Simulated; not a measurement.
Reactions of CH₇ClGeO₂Si (`C[O][GeH]([Cl])[O][SiH3]`).

Isolated molecules relaxed with PBE0-D4/def2-TZVP; ΔE leaves out vibrations. CBS: MP2 limit from def2 TZ/QZ plus the TZ coupled-cluster correction, frozen cores. This one scheme is used for every species. Functionals use def2-TZVPP. B3LYP here is the variant with VWN-RPA as its local correlation; programs differ in this. For As, Ge, Se outer-core shells are correlated without core-valence functions, which leaves a few kJ/mol of doubt a bond. Scalar relativity is left out up to krypton. One conformer a species, not always the lowest.

```
                                                                                         reaction  B3LYP-D4 (kcal/mol)  PBE0-D4 (kcal/mol)  CCSD(T)/CBS(def2) (kcal/mol)
                               `C[O][GeH]([Cl])[O][SiH3]` + H₂S → `C[O][GeH]([SH])[Cl]` + silanol                  1.6                -0.5                           1.9
  `C[O][GeH]([Cl])[O][SiH3]` + `C[CH2][AlH][OH]` → `C[CH2][AlH][O][SiH3]` + `C[O][GeH]([OH])[Cl]`                 -2.2                -2.4                          -1.9
                           `C[O][GeH]([Cl])[O][SiH3]` + CH₃NH₂ → `C[NH][GeH]([Cl])[O]C` + silanol                 10.1                 9.0                           9.3
                       `C[O][GeH]([Cl])[O][SiH3]` + `CCBS` → `C[O][GeH]([SH])[Cl]` + `CCBO[SiH3]`                -10.0                -9.8                          -8.8
                `C[O][GeH]([Cl])[O][SiH3]` + `C=C(F)SC` → `C=C(F)S[SiH3]` + `C[O][GeH]([Cl])[O]C`                 23.5                21.9                          24.4
      `C[O][GeH]([Cl])[O][SiH3]` + `CS[SiH](Cl)Cl` → `C[O][GeH]([Cl])[S]C` + `[SiH3]O[SiH](Cl)Cl`                -14.9               -13.9                         -14.3
                         `C[O][GeH]([Cl])[O][SiH3]` + arsine → `C[O][GeH2][Cl]` + `[SiH3]O[AsH2]`                 23.1                23.5                          24.4
            `C[O][GeH]([Cl])[O][SiH3]` + `O[SiH](F)S` → `[F][GeH]([Cl])[O][SiH3]` + `CO[SiH](O)S`                  4.5                 4.3                           5.3
                              `C[O][GeH]([Cl])[O][SiH3]` + NH₃ → `C[O][GeH]([NH2])[Cl]` + silanol                 11.5                10.0                          10.9
`C[O][GeH]([Cl])[O][SiH3]` + `C[CH2][AlH][SeH]` → `C[O][GeH]([Cl])[SeH]` + `C[CH2][AlH][O][SiH3]`                -11.1                -9.4                          -8.9
```

Largest T1 diagnostic: 0.013, for `C=C(F)S[SiH3]`.

Wall-clock times of runs on species here (3 to 14 atoms): PBE0-D4/def2-TZVPP single point (27 runs), 0.25 to 9.5 s each on 2 to 4 threads, plus one NVIDIA H100 GPU for 4 of the runs; B3LYP-D4/def2-TZVPP single point (27 runs), 0.25 to 15 s each on 2 to 4 threads, plus one NVIDIA H100 GPU for 4 of the runs; CCSD(T)/def2-TZVPP single point (27 runs), 0.3 s to 8.8 min each on 2 to 4 threads, plus one NVIDIA H100 GPU for 9 of the runs; PBE0-D4/def2-TZVP relaxation (27 runs), 0.6 s to 2.1 min each on 2 to 4 threads, plus one NVIDIA H100 GPU for 7 of the runs; PBE0-D4/def2-TZVP vibrational analysis (18 runs), 2.9 s to 8.4 min each on 2 to 4 threads. They ran on various AMD EPYC, Arm Neoverse and Intel Xeon processors (where recorded). Some hosts and some GPUs were shared with other jobs. The program was a development build.
